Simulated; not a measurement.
Consider the formal hydrolysis of a C–S bond: `O=C(S)O[SiH3]` + H₂O → `O=C(O)O[SiH3]` + H₂S.

Computed with an electronic-structure code on PBE0-D4/def2-TZVP structures; ΔE is electronic, products minus reactants. CCSD(T)/CBS is the MP2 limit (def2-TZVPP, def2-QZVPP) plus CCSD(T) − MP2 in def2-TZVPP, frozen cores. This one scheme is used for every species. Functionals use def2-TZVPP. One conformer a species, not always the lowest.

```csv
level,ΔE (kJ/mol),difference from CCSD(T)/CBS
LDA (SPW92),-29.2,-8.8
PBE0-D4,-27.0,-6.6
CAM-B3LYP-D4,-32.9,-12.5
PBE,-21.9,-1.5
PBE0,-30.0,-9.6
r2SCANh,-29.6,-9.2
RPA@PBE/def2-TZVPP,-27.9,-7.5
HF/def2-TZVPP,-54.3,-33.9
MP2/def2-TZVPP,-20.4,0.0
HF/CBS(def2),-53.3,-32.9
CCSD(T)/CBS,-20.4,0
```

Largest T1 diagnostic among the species: 0.015.

The D4 term adds +5.6 kJ/mol with B3LYP and +3.0 kJ/mol with PBE0; it sums over pairs of atoms, weighted by their polarisabilities, and B3LYP, whose exchange is more repulsive, gets the larger term. Leaving LDA and LC-ωPBE aside and taking each functional with its dispersion term where it has one, the values, not all of them listed here, spread over 19.9 kJ/mol, from BHLYP-D4 to revPBE-D4. LDA lies −7.3 kJ/mol from PBE without D4. At CCSD(T), def2-SVP lies −30.1 kJ/mol from the extrapolated value and def2-TZVPP −7.2 kJ/mol.

B3LYP here is the variant with VWN-RPA as its local correlation; programs differ in this.

CCSD(T)/CBS has its own doubt, a few kJ/mol and more with outer-core shells, so smaller differences from it don't rank the levels.

Wall-clock times of runs on species here (3 to 9 atoms): revPBE-D4/def2-TZVPP single point (4 runs), 0.15 to 2.7 s each; PBE0-D4/def2-TZVP vibrational analysis (4 runs), 0.8 s to 2.8 min each. They ran on 2 to 4 threads of Arm Neoverse V1 or Arm Neoverse V2 (where recorded). Some hosts were shared with other jobs. The program was a development build.
